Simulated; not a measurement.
Gas-phase electronic energies from the program, PBE0-D4/def2-TZVP geometries. CCSD(T)/CBS adds triple-zeta CCSD(T) − MP2 to the extrapolated MP2 energy (def2 sets, frozen cores). This one scheme is used for every species. Elements past krypton have def2 core potentials. For In outer-core shells are correlated without core-valence functions, which leaves a few kJ/mol of doubt a bond. One conformer a species, not always the lowest. Close contacts that the SMILES don't draw, and that count in the energies: O···In 2.38 Å in `[CH3][In]([F])[O][Si](O)(O)O`.

`[CH3][In]([F])[O][Si](O)(O)O` + NH₃ → `N[Si](O)(O)O` + `[CH3][In]([OH])[F]`  (ligand exchange at the Si–O bond)

`[CH3][In]([F])[O][Si](O)(O)O`:

```xyz
14

C     2.909    1.002   -0.109
In    1.003    0.211   -0.549
F    -0.154    0.781   -2.057
O     0.023   -1.511   -0.082
Si   -1.394   -0.933    0.392
O    -2.526   -0.737   -0.765
O    -0.854    0.608    0.884
O    -2.107   -1.676    1.645
H     3.139    1.801   -0.813
H     3.657    0.214   -0.186
H     2.902    1.394    0.907
H    -2.163   -0.374   -1.582
H    -1.491    1.326    0.855
H    -2.943   -2.107    1.461
```

NH₃:

Z-matrix (Å, degrees):
```
N
H 1 1.013
H 1 1.013 2 107.1
H 1 1.013 2 107.1 3 -114.5
```

`N[Si](O)(O)O`:

Z-matrix (Å, degrees):
```
Si
O 1 1.640
O 1 1.634 2 107.2
N 1 1.697 2 118.5 3 -116.5
O 1 1.642 2 103.3 3 123.0
H 2 0.958 1 115.6 3 -137.8
H 3 0.958 1 115.3 2 27.2
H 4 1.006 1 119.6 2 84.0
H 4 1.006 1 121.3 2 -63.9
H 5 0.958 1 115.8 2 173.3
```

`[CH3][In]([OH])[F]`:

```xyz
8

C     0.426   -0.775    1.053
In    0.134    0.458   -0.653
O    -1.427    1.219   -1.592
F     1.703    1.069   -1.641
H    -0.049   -1.743    0.891
H     1.496   -0.909    1.203
H    -0.017   -0.302    1.929
H    -2.266    0.983   -1.190
```

```
                       species  CCSD(T)/CBS(def2) energy (Eh)
`[CH3][In]([F])[O][Si](O)(O)O`                     -921.34933
                           NH₃                      -56.50880
                `N[Si](O)(O)O`                     -572.52479
          `[CH3][In]([OH])[F]`                     -405.29320
```

(1) Work out ΔE.

Largest T1 diagnostic among the species: 0.016.

## Answers

(1) ΔE = (-572.52479) + (-405.29320) − (-921.34933) − (-56.50880) = 0.04014 Eh = +1.09 eV.

From BLYP to BHLYP (50 % exact exchange), in def2-TZVPP and without D4, ΔE moves by +0.18 eV. In def2-TZVPP, CCSD(T) changes the Hartree–Fock value by +0.12 eV (the triples alone add +0.02 eV) and MP2 changes it by +0.12 eV. Leaving LDA and LC-ωPBE aside and taking each functional with its dispersion term where it has one, the values, not all of them listed here, spread over 0.22 eV, from revPBE-D4 to B97M-V. LDA lies +0.17 eV from PBE without D4.

Wall times of runs on species here (4 to 14 atoms): revPBE-D4/def2-TZVPP single point (4 runs), 0.56 to 10 s each on 2 to 4 threads, plus one NVIDIA H100 GPU for one of the runs; PBE-D4/def2-TZVPP single point (4 runs), 0.85 to 11 s each on 2 to 4 threads, plus one NVIDIA H100 GPU for one of the runs; PBE0-D4/def2-TZVP relaxation (4 runs), 2.4 s to 4.5 min each on 2 to 4 threads, plus one NVIDIA H100 GPU for one of the runs; PBE0-D4/def2-TZVP vibrational analysis (4 runs), 7.5 s to 2.3 min each on 2 to 4 threads, plus one NVIDIA H100 GPU for one of the runs. They ran on AMD EPYC 7R13 or AMD EPYC 9R45 (where recorded). Some hosts and some GPUs were shared with other jobs. The program was a development build.
